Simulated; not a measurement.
Consider the formal hydrolysis of a C–Si bond: `Cl[SiH2]/C=C\[Si](Cl)(Cl)Cl` + H₂O → `O/C=C/[SiH2]Cl` + `Cl[SiH](Cl)Cl`.

Calculated with an electronic-structure code (gas phase, PBE0-D4/def2-TZVP geometries, no zero-point term in ΔE). CCSD(T)/CBS adds triple-zeta CCSD(T) − MP2 to the extrapolated MP2 energy (def2 sets, frozen cores). This one scheme is used for every species. Double bonds are as drawn, so ΔE can hold a change between cis and trans. DFT in def2-TZVPP. Each species was taken in one conformer, which may not be the lowest.

```
          level  ΔE (kJ/mol)  difference from CCSD(T)/CBS
      r2SCAN-D4         34.3                        -18.6
        PBE0-D4         40.7                        -12.2
        ωB97M-V         42.1                        -10.8
         r2SCAN         29.4                        -23.5
           PBE0         26.1                        -26.8
  HF/def2-TZVPP         16.4                        -36.5
CCSD/def2-TZVPP         43.8                         -9.1
 MP2/def2-QZVPP         57.7                          4.8
   HF/CBS(def2)         15.6                        -37.3
  MP2/CBS(def2)         60.2                          7.3
    CCSD(T)/CBS         52.9                            0
```

Largest T1 diagnostic among the species: 0.012.

The D4 term adds +25.2 kJ/mol with B3LYP and +14.7 kJ/mol with PBE0; it sums over pairs of atoms, weighted by their polarisabilities, and B3LYP, whose exchange is more repulsive, gets the larger term. From PBE to PBE0 (25 % exact exchange), in def2-TZVPP and without D4, ΔE moves by +4.0 kJ/mol.

B3LYP here is the variant with VWN-RPA as its local correlation; programs differ in this.

CCSD(T)/CBS has its own doubt, a few kJ/mol and more with outer-core shells, so smaller differences from it don't rank the levels.

Wall-clock times of runs on species here (3 to 12 atoms): PBE0-D4/def2-TZVPP single point (4 runs), 0.2 to 3.3 s each on 2 to 4 threads, plus one NVIDIA H100 GPU for one of the runs; PBE0-D4/def2-TZVP vibrational analysis (2 runs), 0.8 to 30 s each on 2 to 4 threads. The processor was Arm Neoverse V2 (where recorded). Some hosts and some GPUs were shared, so the times are rough. The program was a development build.
